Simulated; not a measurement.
Results of a calculation; reference values are marked as such.
Exchange energies: the exact (Fock) value of the Kohn-Sham orbitals and density-functional approximations, in hartree. Species: Ge4+ [Ar] 3d10; No [Rn] 5f14 7s2; Hg+ [Xe] 4f14 5d10 6s1; Bi4+ [Xe] 4f14 5d10 6s1. Level of theory: non-relativistic Kohn-Sham, r2SCAN, spin-polarised, spherical densities, point nucleus; meta-GGA in the generalised Kohn-Sham scheme (a radial shooting solver on a logarithmic mesh with Libxc functionals). Every spin shell is full or empty, so the densities are truly spherical. Functionals are evaluated on that one density, not self-consistently.

exact: Ge4+ -76.3985; No -511.803; Hg+ -345.013; Bi4+ -365.182
LDA: Ge4+ -71.950; No -494.56; Hg+ -331.91; Bi4+ -351.36
B88: Ge4+ -76.483; No -512.24; Hg+ -345.25; Bi4+ -365.28
PBEsol: Ge4+ -74.410; No -503.65; Hg+ -338.83; Bi4+ -358.58
revPBE: Ge4+ -76.279; No -510.64; Hg+ -344.14; Bi4+ -364.12
RPBE: Ge4+ -76.339; No -510.78; Hg+ -344.26; Bi4+ -364.24
PW91: Ge4+ -76.431; No -512.16; Hg+ -345.18; Bi4+ -365.20
PW86: Ge4+ -76.495; No -509.59; Hg+ -343.70; Bi4+ -363.58
OPTX: Ge4+ -77.065; No -523.12; Hg+ -351.58; Bi4+ -372.16
EV93: Ge4+ -76.569; No -509.07; Hg+ -343.27; Bi4+ -363.20
TPSS: Ge4+ -76.405; No -509.49; Hg+ -343.57; Bi4+ -363.48
revTPSS: Ge4+ -75.855; No -507.43; Hg+ -341.93; Bi4+ -361.79
MS2: Ge4+ -76.122; No -508.49; Hg+ -342.74; Bi4+ -362.64
TASK: Ge4+ -74.542; No -503.43; Hg+ -338.75; Bi4+ -358.61
MVS: Ge4+ -76.460; No -512.11; Hg+ -345.34; Bi4+ -365.44

Timing: 4 timed runs behind this needed 0.11 to 0.25 s of wall time each, on one thread (processor not recorded).
